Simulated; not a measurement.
`C[C]1(F)[NH][AlH]1`, charge 0, multiplicity 1.

Question: Give a relaxed structure at PBE0-D4/def2-TZVP. (An estimate is asked.)

Answer: Computed: 
Z-matrix (Å, degrees):
```
C
C 1 1.499
H 1 1.091 2 110.9
H 1 1.098 2 109.9 3 119.2
H 1 1.091 2 110.8 3 -120.8
F 2 1.411 1 106.4 3 -58.4
N 2 1.446 1 117.9 3 175.7
Al 2 1.933 1 133.7 3 102.0
H 7 1.011 2 120.6 1 53.9
H 8 1.572 2 170.2 1 -86.0
```
This is one stationary point; other conformers may exist.

Wall time of a run on this molecule (10 atoms): PBE0-D4/def2-TZVP relaxation, 17 s. It ran on 4 threads of Arm Neoverse V2. The host was shared, so the time is rough. The program was a development build.
